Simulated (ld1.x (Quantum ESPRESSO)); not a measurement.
# PBE RRKJ dataset for Cu, scalar-relativistic all-electron reference.

Cu, norm-conserving RRKJ (Kleinman–Bylander form), made with ld1.x (Quantum ESPRESSO) 7.5 (PBE, scalar-relativistic). Core [Ne] 3s2, reference 3p6 3d10 4s0.75 4p0.25. Waves: 4s (bound): rc 1.70 bohr; 3p (bound): rc 0.65 bohr; 3d (bound): rc 1.50 bohr. Local part: the d channel. Core correction: Bessel-smoothed model core inside 0.50 bohr. rho0 = 0.001.

Occupied shells without a wave of their own: 4p. They enter only through the test configuration that unscreens the potential, and ld1.x also counts them in the model core charge.

All-electron outer shells of the reference configuration (PBE, scalar-relativistic, ld1.x):

```csv
shell,level (eV),outermost node (bohr),outermost maximum (bohr)
2p,-917.54,–,0.16
3s,-115.30,0.29,0.61
3p,-72.75,0.26,0.62
3d,-5.64,–,0.60
4s,-5.04,0.89,2.24
4p,-1.02,0.97,3.56
```

Task: Does the generator finish with these settings?

Result: No. ld1.x (Quantum ESPRESSO) 7.5 stopped with "compute_chi: n is too large": the Bessel-function wave could not be built (negative determinant in compute_phi), and the routine for χ then failed on it.

Timing: the calculation behind this lasted 0.12 s of wall time on one thread (processor not recorded).
